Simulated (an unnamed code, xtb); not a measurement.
System: TiO, charge 0, multiplicity 3. SMILES: [Ti]=[O]

Atoms: Ti1, O2. Bonds: Ti1-O2.

Optimised bond lengths (Å) and angles (degrees) at several levels: GFN-FF with xtb; GFN1-xTB with xtb; GFN2-xTB with xtb; PBE/def2-TZVP with the unnamed code; r2SCAN/def2-TZVP with the unnamed code; PBE0/def2-TZVP with the unnamed code; MP2/def2-TZVP with the unnamed code.

```
coordinate  GFN-FF  GFN1-xTB  GFN2-xTB  PBE/def2-TZVP  r2SCAN/def2-TZVP  PBE0/def2-TZVP  MP2/def2-TZVP
----------  ------  --------  --------  -------------  ----------------  --------------  -------------
Ti1-O2       1.520     1.631     1.677          1.617                 ?           1.599          1.615
```

**Question.** Some entries are withheld; supply them.

**Answer.** 
- Ti1-O2, r2SCAN/def2-TZVP: 1.612
